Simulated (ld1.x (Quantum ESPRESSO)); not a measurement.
**Tc: PAW pseudisation with PBE, scalar-relativistic reference atom.**

* Element: technetium (Tc)
* Generator: ld1.x (Quantum ESPRESSO) 7.5
* Type: PAW
* Functional: PBE
* Relativity: scalar-relativistic
* Frozen core: [Ar] 3d10
* Valence charge: 15
* Reference configuration: 4s2 4p6 4d5 5s1 5p0 (charge +1)
* Partial waves: 4s (bound): rcut 1.35, rcutus 1.70 bohr; 5s (bound): rcut 1.35, rcutus 1.70 bohr; 4p (bound): rcut 1.55, rcutus 1.95 bohr; 5p (bound, empty): rcut 1.55, rcutus 1.95 bohr; 4d (bound): rcut 2.05, rcutus 2.45 bohr; 4d channel at 3.25 Ry: rcut 2.05, rcutus 2.45 bohr
* Local potential: all-electron potential smoothed inside 1.70 bohr (lloc = -1)
* Core correction: Bessel-smoothed model core inside 1.25 bohr
* Augmentation charge: BESSEL, radius 0.95 bohr

All-electron outer shells of the reference configuration (PBE, scalar-relativistic, ld1.x):

| shell | level (eV) | outermost node (bohr) | outermost maximum (bohr) |
| --- | --- | --- | --- |
| 3d | -257.41 | – | 0.31 |
| 4s | -80.94 | 0.50 | 0.95 |
| 4p | -52.92 | 0.51 | 1.03 |
| 4d | -14.10 | 0.50 | 1.27 |
| 5s | -11.39 | 1.27 | 2.62 |
| 5p | -6.87 | 1.44 | 3.24 |

What the tests gave:

```
Configuration tests                       : test run stopped at test 2 of 7 (negative rho)
Lowest eigenvalue of the overlap operator : -0.57 (p channel); it is negative, so in a basis up to 400 Ry S is not positive definite and the file is unfit for use
```

The ghost test of this file was not conclusive. Its overlap operator is not positive definite in a basis up to 400 Ry (lowest eigenvalue p -0.57), so the file is unfit for use: the generalised eigenproblem breaks down once the basis is large enough, and its test numbers describe a broken file.

Generation and tests took about 1.3 s on one core of a shared server CPU.
